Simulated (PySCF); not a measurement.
Bonds (- single, = double, # triple, : aromatic): C1-C2, C2-C3, C3=C4, C4-C5, C5:C6, C6:C7, C7:C8, C8:O9, C4-C2, O9:C5. C1 carries H10, H11, H12; C3 carries H13; C6 carries H14; C7 carries H15; C8 carries H16. Formal charges: C2 +1.

Total charge +1.

Geometry: GFN2-xTB; GIAO absolute shieldings from PySCF 2.14.0 with density-fitted response routines, gas phase, non-relativistic, averaged over equivalent atoms.

At LDA/ANO-RCC-VDZP (161 basis functions, 2 min wall time on 1 thread of an Arm Neoverse N1, shared host):
```csv
atoms,σ (ppm)
C2,17.8
C8,20.9
C4,38.6
C6,40.6
C3,42.2
C5,46.6
C7,60.5
C1,178.1
O9,26.1
H13,21.42
H16,22.16
H14,22.28
H15,23.15
H10/H11/H12,27.92
```

Question: Predict the values at PBE0/pcSseg-1 on the same geometry.

Answer: 
| atoms | σ at PBE0/pcSseg-1 | change |
| --- | --- | --- |
| C2 | 15.4 | -2.4 |
| C8 | 13.8 | -7.1 |
| C4 | 33.0 | -5.6 |
| C6 | 33.1 | -7.5 |
| C3 | 36.7 | -5.5 |
| C5 | 45.0 | -1.6 |
| C7 | 58.3 | -2.2 |
| C1 | 172.8 | -5.3 |
| O9 | 15.8 | -10.3 |
| H13 | 22.60 | +1.18 |
| H16 | 22.83 | +0.67 |
| H14 | 22.89 | +0.61 |
| H15 | 23.91 | +0.76 |
| H10/H11/H12 | 28.22 | +0.30 |

The largest change is at O9 (aromatic ring oxygen). Cost: 188 basis functions, 26 s wall time on 1 thread of an Arm Neoverse V1, shared host. The order of the carbon signals changes between the two levels.
